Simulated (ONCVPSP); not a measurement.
Plane-wave convergence, ONCV potential for K (Z = 19)

K, optimised norm-conserving Vanderbilt (ONCV), made with ONCVPSP 4.0.1 (PBE, scalar-relativistic). Core [Ar], reference 4s0.5 (charge +0.5). Waves: 4s: rc 4.00 bohr, ncon 4, nbas 7, qcut 1.9 1/bohr, 2 projectors, debl 0.4 Ha; p scattering state at 0.06 Ha: rc 3.40 bohr, ncon 5, nbas 8, qcut 2 1/bohr, 3 projectors, debl 3.2 Ha; d scattering state at 0.09 Ha: rc 4.30 bohr, ncon 3, nbas 7, qcut 2.3 1/bohr, 1 projector. Local part: polynomial inside 2.35 bohr (lpopt 5, dvloc0 6 Ha). Core correction: Teter function, fcfact 2.75, rcfact 1.45.

In the p channel the program set the typed energies aside and used 0.050, 3.250, 6.450 Ha. In the d channel the program set the typed energies aside and used -0.056 Ha.

Task: For each optimised wave give the share of its norm inside rc, the residual kinetic energy above qcut (Ha) and the cutoffs (Ha) for errors of 10, 1, 0.1 and 0.01 mHa per electron.

Result:

```json
{"wave": "4s", "norm inside rc": "0.420", "residual KE": "1.6e-04", "10 mHa": "0.6", "1 mHa": "1.3", "0.1 mHa": "2.2", "0.01 mHa": "6.6"}
{"wave": "s projector 2", "norm inside rc": "0.315", "residual KE": "6.5e-04", "10 mHa": "1.3", "1 mHa": "1.7", "0.1 mHa": "3.4", "0.01 mHa": "6.8"}
{"wave": "p projector 1", "norm inside rc": "0.101", "residual KE": "1.2e-03", "10 mHa": "0.3", "1 mHa": "2.7", "0.1 mHa": "14.3", "0.01 mHa": "17.0"}
{"wave": "p projector 2", "norm inside rc": "0.172", "residual KE": "8.9e-01", "10 mHa": "7.1", "1 mHa": "19.4", "0.1 mHa": "23.3", "0.01 mHa": "28.1"}
{"wave": "p projector 3", "norm inside rc": "0.138", "residual KE": "1.4e+00", "10 mHa": "25.2", "1 mHa": "29.7", "0.1 mHa": "34.7", "0.01 mHa": "45.4"}
{"wave": "d projector 1", "norm inside rc": "0.474", "residual KE": "1.1e-03", "10 mHa": "1.9", "1 mHa": "2.9", "0.1 mHa": "10.1", "0.01 mHa": "21.1"}
```

The occupied waves need 1.3 Ha and 2.2 Ha for 1 and 0.1 mHa. The cutoffs count occupied waves only; projector 3 of the p channel, the hardest unoccupied one, needs 30 Ha at the loose tolerance.

The ONCVPSP run behind this took 5.2 s (wall time) on one thread (processor not recorded).
